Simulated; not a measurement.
A geometry optimisation was started from the structure below. Zn(Et)(OH) (intended: SMILES C[CH2][Zn][OH]), torsions set: O9-Zn1-C2-C3 = 180 deg, Zn1-C2-C3-H6 = 0 deg.

```xyz
10

Zn     0.1963     0.7844     1.1922
C     -0.4944    -0.5278    -0.1707
C      0.2809    -0.5059    -1.4825
H     -1.5307    -0.2513    -0.3653
H     -0.5031    -1.5424     0.2190
H      1.0867     0.2247    -1.4598
H     -0.3693    -0.2817    -2.3283
H      0.7263    -1.4886    -1.6592
O      0.0548     1.4701     2.7823
H      0.5524     2.1185     3.2724
```
Charge 0, spin multiplicity 1.

Calculation: PBE0/def2-TZVP, restricted.

After 31 energy evaluations the energy has fallen by 46.3 kJ/mol and the intended bonds are there. The end point (C1): minimum. The set torsions now read -118, -61°.

Final geometry:
Distances (Å): Zn1–C2 1.935, Zn1–O9 1.782, C2–C3 1.527, C2–H4 1.095, C2–H5 1.095, C3–H6 1.093, C3–H7 1.095, C3–H8 1.093, O9–H10 0.958; angles (°): C2–Zn1–O9 175.9, Zn1–C2–C3 115.5, Zn1–C2–H4 107.5, Zn1–C2–H5 107.0, C3–C2–H4 110.3, C3–C2–H5 110.2, H4–C2–H5 105.8, C2–C3–H6 112.0, C2–C3–H7 111.4, C2–C3–H8 112.0, H6–C3–H7 107.0, H6–C3–H8 107.0, H7–C3–H8 107.0, Zn1–O9–H10 116.9.

Bonds are judged by distance (1.2 times the sum of covalent radii, 1.32 for bridging hydrogen, 1.5 where pieces are held stiffly; atoms across a flat four-ring of two O, N, S or halogen bridges, and doubly bridged s-block atoms, are not joined).
